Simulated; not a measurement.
Relaxation of a periodic cell of 19 atoms, B9HN9 (surface hBN monolayer, adsorbate H), to a largest force component of 0.03 eV/Å in at most 60 steps.

All numbers below come from DFT PBE, scalar-relativistic, plane waves, PAW. Settings: cutoff 420 eV, k mesh 2x2x1, gaussian smearing 0.02 eV, spin collinear.

```xyz
19
Lattice="7.5300 0.0000 0.0000 -3.7650 6.5212 0.0000 0.0000 0.0000 11.0000" Properties=species:S:1:pos:R:3
B 0.000 0.000 1.000
N 1.255 0.725 1.000
B -1.255 2.174 1.000
N 0.000 2.898 1.000
B -2.510 4.347 1.000
N -1.255 5.072 1.000
B 2.510 0.000 1.000
N 3.765 0.725 1.000
B 1.255 2.174 1.000
N 2.510 2.898 1.000
B 0.000 4.347 1.000
N 1.255 5.072 1.000
B 5.020 0.000 1.000
N 6.275 0.725 1.000
B 3.765 2.174 1.000
N 5.020 2.898 1.000
B 2.510 4.347 1.000
N 3.765 5.072 1.000
H 2.162 1.278 0.690
```

Where does it end, and by what steps?

The forces met the threshold. The force dipped under the threshold on the way, but the program's further checks kept it going. Limits of this set-up: slab without dipole correction. After 19 steps the energy has fallen by 4.558 eV; H19 moved furthest, 3.11 Å. Parted: N2–H19, B9–H19.

```tsv
step	energy less start (eV)	largest force component (eV/Å)	accepted
0	0.0000	4.100	yes
1	-0.7706	3.629	yes
2	-1.5865	3.436	yes
3	-2.2384	2.889	yes
4	-2.8861	2.671	yes
5	-3.5007	1.974	yes
6	-3.9467	1.132	yes
7	-4.1578	0.724	yes
8	-4.2980	0.588	yes
9	-4.4015	0.318	yes
10	-4.4685	0.233	yes
11	-4.5076	0.145	yes
12	-4.5317	0.085	yes
13	-4.5453	0.047	yes
14	-4.5526	0.024	yes
15	-4.5560	0.014	yes
16	-4.5572	0.058	yes
17	-4.5570	0.104	no
18	-4.5576	0.006	yes
19	-4.5576	0.015	yes
```

```xyz
19
Lattice="7.5300 0.0000 0.0000 -3.7650 6.5212 0.0000 0.0000 0.0000 11.0000" Properties=species:S:1:pos:R:3
B 0.002 -0.014 1.171
N 1.257 0.711 1.173
B -1.253 2.160 1.171
N 0.002 2.884 1.172
B -2.508 4.333 1.172
N -1.253 5.058 1.172
B 2.512 -0.014 1.172
N 3.767 0.711 1.172
B 1.257 2.160 1.173
N 2.512 2.884 1.172
B 0.002 4.333 1.172
N 1.257 5.058 1.172
B 5.022 -0.014 1.172
N 6.277 0.711 1.172
B 3.767 2.160 1.172
N 5.022 2.884 1.172
B 2.512 4.333 1.171
N 3.767 5.058 1.172
H 2.120 1.531 -2.405
```

The run took 2.6 min on 2 threads of Arm Neoverse V1, on a shared host, peak memory 0.89 GiB.
